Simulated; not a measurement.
closo-1,6-C2B4 (C₂H₆B₄). The state is a singlet with charge 0. Geometry PBE-D4/def2-SVP, basis def2-TZVP.

```csv
atom,x (Å),y (Å),z (Å)
C1,-0.641,-0.836,0.277
B2,-0.834,0.375,-0.801
B3,0.519,-0.683,-0.861
C4,0.641,0.836,-0.277
B5,-0.519,0.683,0.861
B6,0.834,-0.375,0.801
H7,-1.286,-1.676,0.555
H8,-1.657,0.745,-1.591
H9,1.032,-1.358,-1.710
H10,1.286,1.676,-0.555
H11,-1.032,1.358,1.710
H12,1.657,-0.745,1.591
```

| run | HOMO (eV) | LUMO (eV) |
| --- | --- | --- |
| A | -7.82 | 0.49 |
| B | -7.00 | -0.18 |
| C | -6.63 | -0.30 |
| D | -7.42 | 0.11 |
| E | -6.85 | -0.47 |
| F | -9.88 | 2.13 |

HSE06 is defined as in plane-wave codes, on full-range PBE exchange.

Task: The runs used BLYP, HSE06, PBE, PBE0, r2SCAN, ωB97M-V. Estimate which is which.

Result: A PBE0 (25 % exact exchange); B r2SCAN (0 % exact exchange); C BLYP (0 % exact exchange); D HSE06 (range-separated); E PBE (0 % exact exchange); F ωB97M-V (range-separated). Exact exchange lowers occupied and raises empty levels; among semilocal functionals meta-GGAs tend to open the gap a little, and such runs are hard to tell apart. The gap grows from 6.33 eV (BLYP) to 12.00 eV (ωB97M-V).

Time and hardware: 6 timed runs behind this (inputs of 12 atoms) took 1.6 to 6.5 s of wall time each (median 2.6 s), on 4 threads of Arm Neoverse V2. For example: PBE-D4/def2-TZVP single point, 1.6 s; wB97M-V/def2-TZVP single point, 6.5 s. Each time covers all that its run computed. The hosts were shared, and the program was a development build.
